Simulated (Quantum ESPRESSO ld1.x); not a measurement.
Problem. The mean radii <r> (bohr) of the occupied orbitals of an atom or ion are listed with their occupations. All-electron calculation, Dirac Kohn-Sham, PW91, spin-unpolarised, spherical densities, point nucleus. Program: ld1.x of Quantum ESPRESSO 7.5.

orbital      occ.      <r>
1s1/2           2  0.01342
2s1/2           2  0.05554
2p1/2           2  0.04493
2p3/2           4  0.05531
3s1/2           2   0.1447
3p1/2           2   0.1359
3p3/2           4   0.1546
3d3/2           4   0.1332
3d5/2           6   0.1387
4s1/2           2   0.3143
4p1/2           2   0.3125
4p3/2           4   0.3493
4d3/2           4   0.3456
4d5/2           6   0.3566
4f5/2           6   0.3448
4f7/2           8   0.3502
5s1/2           2   0.6529
5p1/2           2   0.6784
5p3/2           4   0.7571
5d3/2           4   0.8439
5d5/2           6   0.8714
6s1/2           2    1.418
6p1/2           2    1.570
6p3/2           4    1.785
5f5/2     1.28571    1.290
5f7/2     1.71429    1.321
7s1/2           2    3.416
7p1/2    0.333333    4.065
7p3/2    0.666667    4.581

Name the element and its charge. Open shells, if any, are shared by 2j + 1.

Solution. Z = 93, neptunium, charge +1: Np+ in [Rn] 5f3 7s2 7p1. The 1s radius gives Z: for a bare nucleus <r> = (2 gamma + 1)/(2Z) with gamma = sqrt(1 - (Z/c)^2), 0.01327 bohr for Z = 93, and screening makes it slightly larger (0.01342 here). The occupations add up to 92, and the charge is Z minus that.

Run time: the run behind this needed 0.96 s of wall time on one thread (processor not recorded).
